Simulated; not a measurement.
HClSi, SMILES `[SiH]Cl` (charge 0, multiplicity 3).

Cartesian coordinates (Å):
```xyz
3

Si    -0.2573     0.5958     0.0000
Cl     1.6288    -0.2006     0.0000
H     -1.3716    -0.3953     0.0000
```
Charge 0, spin multiplicity 3.

Give the CASSCF energy and the corrected energy for the program with frozen-core SC-NEVPT2@CASSCF(2e,2o)/cc-pVTZ // PBE0-D3(BJ)/def2-TZVP.


```yaml
CASSCF energy: -749.0113 Ha
corrected_energy: -749.2783 Ha
```
